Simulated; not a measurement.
Rg, 111 electrons, occupied as [Rn] 5f14 6d10 7p1 (a chosen configuration; the ground configuration is not known).

Calculated with a radial shooting solver on a logarithmic mesh with Libxc functionals: scalar-relativistic Kohn-Sham, SCAN, spin-polarised, spherical densities, finite nucleus; open shells are filled with parallel spins first (spin-orbit coupling, left out, can overturn this in heavy ions); meta-GGA in the generalised Kohn-Sham scheme; Fermi nuclear charge, rms radius 6.05 fm (estimated from 0.836 A^(1/3) + 0.57 fm).

Energy parts (hartree):
total: -45787.7319
kinetic: 60120.2209
electron-nucleus: -121600.6816
Hartree: 16364.5005
exchange-correlation: -671.7718

Orbitals (lengths in bohr, moments of r in powers of bohr; r(max) is where P^2 peaks; r(90%) holds 90 % of the orbital's charge):
orbital,occ.,eigenvalue (hartree),<r^2>,<1/r>,r(max),r(90%)
1s up,1,-6896.454,0.0001452,182.8,0.005400,0.0190
1s down,1,-6896.454,0.0001452,182.8,0.005400,0.0190
2s up,1,-1399.149,0.002112,43.19,0.03490,0.0663
2s down,1,-1399.149,0.002112,43.19,0.03490,0.0663
2p up,3,-1058.004,0.002180,31.00,0.03223,0.0692
2p down,3,-1058.004,0.002180,31.00,0.03223,0.0692
3s up,1,-374.5447,0.01373,15.42,0.1009,0.161
3s down,1,-374.5445,0.01373,15.42,0.1009,0.161
3p up,3,-283.2150,0.01638,12.13,0.1091,0.178
3p down,3,-283.2149,0.01638,12.13,0.1091,0.178
3d up,5,-226.4957,0.01401,10.92,0.09054,0.169
3d down,5,-226.4957,0.01401,10.92,0.09054,0.169
4s up,1,-106.5954,0.06140,6.732,0.2238,0.333
4s down,1,-106.5954,0.06140,6.732,0.2238,0.333
4p up,3,-76.99592,0.07728,5.510,0.2495,0.376
4p down,3,-76.99592,0.07728,5.510,0.2495,0.376
4d up,5,-55.31400,0.08351,4.927,0.2524,0.397
4d down,5,-55.31398,0.08351,4.927,0.2524,0.397
4f up,7,-35.07546,0.07584,4.564,0.2133,0.390
4f down,7,-35.07542,0.07584,4.564,0.2133,0.390
5s up,1,-27.26238,0.2388,3.171,0.4471,0.649
5s down,1,-27.26289,0.2388,3.171,0.4471,0.649
5p up,3,-17.49555,0.3180,2.611,0.5112,0.753
5p down,3,-17.49633,0.3180,2.610,0.5112,0.753
5d up,5,-9.62360,0.4094,2.231,0.5618,0.866
5d down,5,-9.62427,0.4095,2.231,0.5618,0.866
5f up,7,-2.42288,0.6203,1.782,0.6242,1.10
5f down,7,-2.42305,0.6206,1.782,0.6242,1.10
6s up,1,-4.68626,1.017,1.427,0.8938,1.35
6s down,1,-4.69116,1.019,1.426,0.8939,1.35
6p up,3,-2.15767,1.626,1.086,1.087,1.72
6p down,3,-2.16494,1.623,1.086,1.087,1.72
6d up,5,-0.32990,3.948,0.7090,1.440,2.82
6d down,5,-0.32564,3.790,0.7186,1.430,2.75
7p up,1,-0.08042,22.30,0.2889,3.411,6.75

The highest occupied level is 7p up at -2.188 eV. The electron density at the nucleus is 3.695e+07 e/bohr^3 (large components only). Summed over all electrons, <r^2> = 90.71 bohr^2, which gives a Langevin (diamagnetic) susceptibility term of -71.8 x 10^-6 cm^3/mol.

Run time: the run behind this needed 0.36 s of wall time on one thread (processor not recorded).
